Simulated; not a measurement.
ZnCNCl₅⁴⁻ (relaxed from a model of [Zn(CN)Cl5]4-, whose bonding it doesn't keep), 8 atoms. Hardware: 4 threads of Intel Xeon on a shared host.

The 6-31G sets use Cartesian d functions. Correlated methods freeze 36 core orbitals. A multiply charged anion in the gas phase is held together partly by the finite basis.

Question: How many basis functions does each of these runs have, and roughly what does it cost? r2SCAN0-D4/def2-TZVPD, charge -4 singlet, energy, from earlier orbitals; MP2/def2-SVPD, charge -4 singlet, energy, from earlier orbitals; PBE-D4/def2-SVPD, charge -4 singlet, energy, from earlier orbitals; PBE-D4/def2-TZVPD, charge -3 doublet at the geometry of the charge -4 singlet, energy; PBE0-D4/def2-SVPD, charge -4 singlet, energy, from earlier orbitals; LC-ωPBE/def2-TZVPD, charge -4 singlet, energy, from earlier orbitals; HF/6-31G, charge -4 singlet, energy; ωB97M-V/def2-TZVPD, charge -4 singlet, energy, from earlier orbitals; PBE0-D4/def2-TZVPD, charge -4 singlet, energy; HF/STO-3G, charge -4 singlet, energy; PBE-D4/def2-TZVPD, charge -4 triplet at the geometry of the charge -4 singlet, energy; B3LYP-D4/6-31G, charge -4 singlet, energy.

Answer: Other jobs shared the machine, so times can vary by a factor of up to 3. A dash marks memory too small to be measured apart from the calling script's.

| run | functions | fitting or Cholesky vectors | wall time | peak host memory (GiB) |
| --- | --- | --- | --- | --- |
| HF/6-31G, charge -4 singlet, energy | 112 | 1249 | 2.5 s | – |
| HF/STO-3G, charge -4 singlet, energy | 73 | 750 | 4.1 s | – |
| PBE0-D4/def2-SVPD, charge -4 singlet, energy, from earlier orbitals | 209 | 1940 | 7 s | 0.73 |
| MP2/def2-SVPD, charge -4 singlet, energy, from earlier orbitals | 209 | 1940 | 7.5 s | 0.71 |
| LC-ωPBE/def2-TZVPD, charge -4 singlet, energy, from earlier orbitals | 355 | 2217 | 9.6 s | 0.81 |
| PBE0-D4/def2-TZVPD, charge -4 singlet, energy | 355 | 2430 | 19 s | 1.7 |
| r2SCAN0-D4/def2-TZVPD, charge -4 singlet, energy, from earlier orbitals | 355 | 2430 | 21 s | 1.5 |
| ωB97M-V/def2-TZVPD, charge -4 singlet, energy, from earlier orbitals | 355 | 2217 | 37 s | 1.4 |
| B3LYP-D4/6-31G, charge -4 singlet, energy | 112 | 1249 | 47 s | 0.57 |
| PBE-D4/def2-SVPD, charge -4 singlet, energy, from earlier orbitals | 209 | 2103 | 85 s | – |
| PBE-D4/def2-TZVPD, charge -4 triplet at the geometry of the charge -4 singlet, energy | 355 | 2217 | 4.6 min | 1 |
| PBE-D4/def2-TZVPD, charge -3 doublet at the geometry of the charge -4 singlet, energy | 355 | 2217 | 4.6 min | 1 |
